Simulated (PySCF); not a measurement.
Computed with M06-2X/def2-TZVP // PBE0-D3(BJ)/def2-SVP (PySCF). Isolated molecules, 0 K electronic values unless said otherwise. One relaxed conformer stands for a flexible species; it need not be the lowest. Delta-SCF ions had no search for a lower state. 

Reference species (SMILES): `I[Si](I)(I)I` (neutral, multiplicity 1).

```yaml
HOMO: -8.87 eV
LUMO: -2.09 eV
vertical ionisation energy (Delta-SCF): 9.75 eV
```

Changed species: `CO[Si](I)(I)OC` (C–O–Si–I torsion 180°, I–Si–O–C torsion -62°) (2 of 4 OCH3 replaced by I; the reference has 4 of 4 OCH3 replaced by I).

Task: Give the shifts of the HOMO, LUMO and vertical ionisation energy (Delta-SCF).

Result: the HOMO increases by 0.19 eV, to -8.68 eV; the LUMO rises by 1.72 eV, to -0.37 eV; the vertical ionisation energy (Delta-SCF) falls by 0.13 eV, to 9.62 eV.
